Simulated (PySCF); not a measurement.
Ionisation energy of Po⁷⁹⁺ by level of theory

Po⁷⁹⁺ [He] 2s2 2p1 (2P) → Po⁸⁰⁺ [He] 2s2 (1S), as a difference of total energies. Calculation: PySCF 2.14, in an even-tempered Gaussian basis (17 s from 62 bohr⁻², ratio 2.2; 10 p from 80 bohr⁻², ratio 2.2; 5 d from 290 bohr⁻², ratio 2.4; 5 f from 440 bohr⁻², ratio 2.4; 4 g from 660 bohr⁻², ratio 2.4); the non-relativistic Hamiltonian (point nucleus). Correlated levels: nothing frozen; virtual orbitals above 40 to 60 times the deepest correlated orbital energy dropped. The calculations carry no spin-orbit coupling.

```csv
method,ionisation energy (eV)
UHF,22280.1
LDA,22268.1
PBE,22281.5
PBE0,22281.3
r2SCAN,22284.7
M06,22279.7
M06-L,22283.5
MP2 (all electrons),22275.9
SCS-MP2 (all electrons),22274.8
```

Q: How much does correlation contribute at MP2 (all electrons)?

A: 22275.9 − (22280.1) = -4.2 eV, measured against UHF.

A first-order spin-orbit estimate (lowest level to lowest level, LS coupling) adds 1065.8 eV.

The gap to the reference is mostly relativistic.

First order in ζ underestimates the shift of j = l − 1/2 levels at high Z.

For comparison: 25360 ± 140 eV (theoretical estimate listed by NIST; NIST Atomic Spectra Database, ionization energies).
